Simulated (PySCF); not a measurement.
A series of related molecules.

All values: CAM-B3LYP/def2-SVPD (PySCF) at GFN2-xTB geometries, gas phase, one conformer each. Core orbitals are frozen in the response; Δα² is half the sum of the squared differences of the principal polarisabilities.

(1) Rank by polarisability anisotropy Δα, lowest first.
A. `[CH2:1]=[CH:2][CH2:3][Si@H:4]([Cl:5])[CH2:6][C:7]#[N:8]` with C1–C2–C3–Si4 99°, C2–C3–Si4–Cl5 60°, C3–Si4–C6–C7 -57°
B. `[N:1]#[C:2][CH2:3][SiH:4]([Cl:5])[CH2:6][C:7]#[N:8]` with C2–C3–Si4–Cl5 65°, C3–Si4–C6–C7 -60°
C. `[N:1]#[C:2][CH2:3][CH2:4][Si@@H:5]([Cl:6])[CH2:7][C:8]#[N:9]` with C2–C3–C4–Si5 -59°, C3–C4–Si5–Cl6 -37°, C4–Si5–C7–C8 58°
D. `[CH2:1]=[N:2][CH2:3][Si@@H:4]([Cl:5])[CH2:6][C:7]#[N:8]` with C1–N2–C3–Si4 115°, N2–C3–Si4–Cl5 -60°, C3–Si4–C6–C7 72°
E. `[CH3:1][Si@@H:2]([Cl:3])[CH2:4][C:5]#[N:6]` with C1–Si2–C4–C5 59°

(2) Rank by HOMO energy, lowest first.
A. `[SiH](Cl)(CC#N)CC#N`
B. `N#CC[Si@@H](Cl)CCl`
C. `C=CC[Si@H](Cl)CC#N`
D. `N#CCC[Si@@H](Cl)CC#N`
E. `C=NC[Si@@H](Cl)CC#N`

Results:

(1) C (2.42 Å³), B (2.96 Å³), E (4.10 Å³), A (4.32 Å³), D (4.80 Å³).

(2) A (-10.51 eV), D (-10.30 eV), B (-9.94 eV), E (-9.21 eV), C (-8.92 eV).

All values together:

```json
{"SMILES": "C[Si@@H](Cl)CC#N", "change": "parent", "formula": "C3H6ClNSi", "μ (D)": "2.66", "HOMO (eV)": "-10.19", "LUMO (eV)": "0.92", "α (Å³)": "11.40", "Δα (Å³)": "4.10", "electrons": "62", "α per electron (Å³)": "0.184"}
{"SMILES": "C=CC[Si@H](Cl)CC#N", "change": "H on C replaced by vinyl", "formula": "C5H8ClNSi", "μ (D)": "2.72", "HOMO (eV)": "-8.92", "LUMO (eV)": "0.67", "α (Å³)": "14.65", "Δα (Å³)": "4.32", "electrons": "76", "α per electron (Å³)": "0.193"}
{"SMILES": "[H]/N=C\\C[Si@H](Cl)CC#N", "change": "H on C replaced by CH=NH", "formula": "C4H7ClN2Si", "μ (D)": "3.65", "HOMO (eV)": "-9.10", "LUMO (eV)": "0.37", "α (Å³)": "13.83", "Δα (Å³)": "4.28", "electrons": "76", "α per electron (Å³)": "0.182"}
{"SMILES": "N#CC[Si@@H](Cl)CCCl", "change": "H on C replaced by CH2Cl", "formula": "C4H7Cl2NSi", "μ (D)": "2.13", "HOMO (eV)": "-10.04", "LUMO (eV)": "0.83", "α (Å³)": "14.76", "Δα (Å³)": "3.06", "electrons": "86", "α per electron (Å³)": "0.172"}
{"SMILES": "C=NC[Si@@H](Cl)CC#N", "change": "H on C replaced by N=CH2", "formula": "C4H7ClN2Si", "μ (D)": "3.95", "HOMO (eV)": "-9.21", "LUMO (eV)": "0.27", "α (Å³)": "14.24", "Δα (Å³)": "4.80", "electrons": "76", "α per electron (Å³)": "0.187"}
{"SMILES": "N#CC[SiH](Cl)CC#N", "change": "H on C replaced by CN", "formula": "C4H5ClN2Si", "μ (D)": "4.32", "HOMO (eV)": "-10.51", "LUMO (eV)": "0.55", "α (Å³)": "13.13", "Δα (Å³)": "2.96", "electrons": "74", "α per electron (Å³)": "0.177"}
{"SMILES": "N#CC[Si@@H](Cl)CCl", "change": "H on C replaced by Cl", "formula": "C3H5Cl2NSi", "μ (D)": "2.92", "HOMO (eV)": "-9.94", "LUMO (eV)": "0.50", "α (Å³)": "13.18", "Δα (Å³)": "3.16", "electrons": "78", "α per electron (Å³)": "0.169"}
{"SMILES": "N#CCC[Si@@H](Cl)CC#N", "change": "H on C replaced by CH2CN", "formula": "C5H7ClN2Si", "μ (D)": "4.77", "HOMO (eV)": "-10.30", "LUMO (eV)": "0.49", "α (Å³)": "14.69", "Δα (Å³)": "2.42", "electrons": "82", "α per electron (Å³)": "0.179"}
```

Conformers: `[CH3:1][Si@@H:2]([Cl:3])[CH2:4][C:5]#[N:6]` with C1–Si2–C4–C5 59°; `[CH2:1]=[CH:2][CH2:3][Si@H:4]([Cl:5])[CH2:6][C:7]#[N:8]` with C1–C2–C3–Si4 99°, C2–C3–Si4–Cl5 60°, C3–Si4–C6–C7 -57°; `[H]/[N:8]=[CH:7]\[CH2:6][Si@@H:4]([CH2:3][C:2]#[N:1])[Cl:5]` with C2–C3–Si4–Cl5 -172°, C3–Si4–C6–C7 -54°, Si4–C6–C7–N8 95°; `[N:1]#[C:2][CH2:3][Si@@H:4]([Cl:5])[CH2:6][CH2:7][Cl:8]` with C2–C3–Si4–Cl5 -174°, C3–Si4–C6–C7 -23°, Si4–C6–C7–Cl8 -56°; `[CH2:1]=[N:2][CH2:3][Si@@H:4]([Cl:5])[CH2:6][C:7]#[N:8]` with C1–N2–C3–Si4 115°, N2–C3–Si4–Cl5 -60°, C3–Si4–C6–C7 72°; `[N:1]#[C:2][CH2:3][SiH:4]([Cl:5])[CH2:6][C:7]#[N:8]` with C2–C3–Si4–Cl5 65°, C3–Si4–C6–C7 -60°; `[N:1]#[C:2][CH2:3][Si@@H:4]([Cl:5])[CH2:6][Cl:7]` with C2–C3–Si4–Cl5 -178°, C3–Si4–C6–Cl7 -55°; `[N:1]#[C:2][CH2:3][CH2:4][Si@@H:5]([Cl:6])[CH2:7][C:8]#[N:9]` with C2–C3–C4–Si5 -59°, C3–C4–Si5–Cl6 -37°, C4–Si5–C7–C8 58°.

Question: Give the shifts from the parent, `C[Si@@H](Cl)CC#N`.

Answer: 
```csv
SMILES,change in μ (D),change in HOMO (eV),change in LUMO (eV),change in mean α (Å³)
C=CC[Si@H](Cl)CC#N,+0.06,+1.27,-0.25,+3.25
[H]/N=C\C[Si@H](Cl)CC#N,+0.99,+1.09,-0.55,+2.43
N#CC[Si@@H](Cl)CCCl,-0.53,+0.15,-0.09,+3.36
C=NC[Si@@H](Cl)CC#N,+1.29,+0.98,-0.65,+2.84
N#CC[SiH](Cl)CC#N,+1.66,-0.32,-0.37,+1.73
N#CC[Si@@H](Cl)CCl,+0.26,+0.25,-0.42,+1.78
N#CCC[Si@@H](Cl)CC#N,+2.11,-0.11,-0.43,+3.29
```

Question: How closely does the mean polarisability follow the number of electrons in this set?

Answer: The correlation coefficient is 0.87; α per electron runs from 0.169 to 0.193 Å³.

Time and hardware: 8 timed runs behind this (TDDFT CAM-B3LYP/def2-SVPD; inputs of 12 to 16 atoms) took 40 s to 2.4 min of wall time each (median 1.7 min), on one thread of various Arm Neoverse and Intel Xeon processors. The hosts were shared with other jobs, which can slow a run.
